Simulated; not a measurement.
Reactions of B2H4OSi (`B[SiH]1BO1`).

Computed with an electronic-structure code on PBE0-D4/def2-TZVP structures; ΔE is electronic, products minus reactants. CCSD(T)/CBS adds triple-zeta CCSD(T) − MP2 to the extrapolated MP2 energy (def2 sets, frozen cores). This one scheme is used for every species. def2 core potentials past Kr. For I outer-core shells are correlated without core-valence functions, which leaves a few kJ/mol of doubt a bond. Scalar relativity is left out up to krypton. Each species was taken in one conformer, which may not be the lowest.

Order these by ΔE at CCSD(T)/CBS, lowest first. (An estimate is asked.)
A. `B[SiH]1BO1` + HI → `BI` + `B1O[SiH2]1`
B. `B[SiH]1BO1` + `BN` → `BNB` + `B1O[SiH2]1`
C. `B[SiH]1BO1` + `C[SiH2]N[SiH3]` → `BN([SiH3])[SiH2]C` + `B1O[SiH2]1`
D. `B[SiH]1BO1` + `C[NH][ZnH]` → `B[N](C)[ZnH]` + `B1O[SiH2]1`
E. `B[SiH]1BO1` + `C[SiH2]N` → `BN[SiH2]C` + `B1O[SiH2]1`
F. `B[SiH]1BO1` + `CC(O)[SiH3]` → `BOC(C)[SiH3]` + `B1O[SiH2]1`

D (-167.7 kJ/mol), F (-155.0 kJ/mol), E (-146.8 kJ/mol), C (-133.1 kJ/mol), B (-106.5 kJ/mol), A (-79.6 kJ/mol).

Largest T1 diagnostic: 0.021, for `B[SiH]1BO1`.

Wall times of runs on species here: PBE0-D4/def2-TZVP vibrational analysis (12 runs), 3.6 s to 3.8 min each. They ran on 2 to 4 threads of various AMD EPYC, Arm Neoverse and Intel Xeon processors (where recorded), plus one NVIDIA H100 GPU for one of the runs. Some shared hosts and GPUs; development build.
